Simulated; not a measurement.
One change: `[NH2][Zn][O][SiH3]` becomes `[F][Zn][O][SiH3]`.

PBE0-D4/def2-TZVP geometries, multiplicity 1. Each molecule was computed in one conformer, which needn't be the lowest.

Scalar relativity is left out up to krypton.

```
                                          property  `[NH2][Zn][O][SiH3]`
           HOMO–LUMO gap (ωB97M-V/def2-TZVPP) / eV                 10.32
  size of the dipole moment (B3LYP/def2-TZVPP) / D                  2.29
             HOMO energy (ωB97M-V/def2-TZVPP) / eV                 -9.73
    zero-point energy (PBE0-D4/def2-TZVP) / kJ/mol                 141.6
                LUMO energy (PBE0/def2-TZVPP) / eV                 -0.92
size of the dipole moment (ωB97M-V/def2-TZVPP) / D                  2.28
```

(1) Give the same properties after the change, and the shifts. (An estimate is asked.)

Results:

(1) Computed: 
```tsv
property	`[F][Zn][O][SiH3]`	shift
HOMO–LUMO gap (ωB97M-V/def2-TZVPP) / eV	10.96	0.64
size of the dipole moment (B3LYP/def2-TZVPP) / D	0.76	-1.53
HOMO energy (ωB97M-V/def2-TZVPP) / eV	-10.93	-1.20
zero-point energy (PBE0-D4/def2-TZVP) / kJ/mol	81.6	-60.0
LUMO energy (PBE0/def2-TZVPP) / eV	-1.70	-0.78
size of the dipole moment (ωB97M-V/def2-TZVPP) / D	0.68	-1.60
```

With PBE0 the HOMO falls by 1.28 eV and the LUMO falls by 0.78 eV, so the gap widens by about 0.50 eV. PBE moves the HOMO by -1.19 eV and ωB97M-V by -1.20 eV. The zero-point energy changes by -60.0 kJ/mol with -6 modes. Dipoles are sizes alone; their direction can turn.

B3LYP here is the variant with VWN-RPA as its local correlation; programs differ in this.

Wall-clock times of runs on species here (7 to 9 atoms): PBE0-D4/def2-TZVPP single point (2 runs), 2.9 to 3.2 s each; B97M-V/def2-TZVPP single point (2 runs), 7 to 9 s each; wB97M-V/def2-TZVPP single point (2 runs), 9.5 to 13 s each; PBE0-D4/def2-TZVP relaxation (2 runs), 35 s to 2.1 min each; PBE0-D4/def2-TZVP vibrational analysis (2 runs), 75 s to 1.9 min each. They ran on 4 threads of Arm Neoverse V1 (where recorded). Some hosts were shared, so the times are rough. The program was a development build.
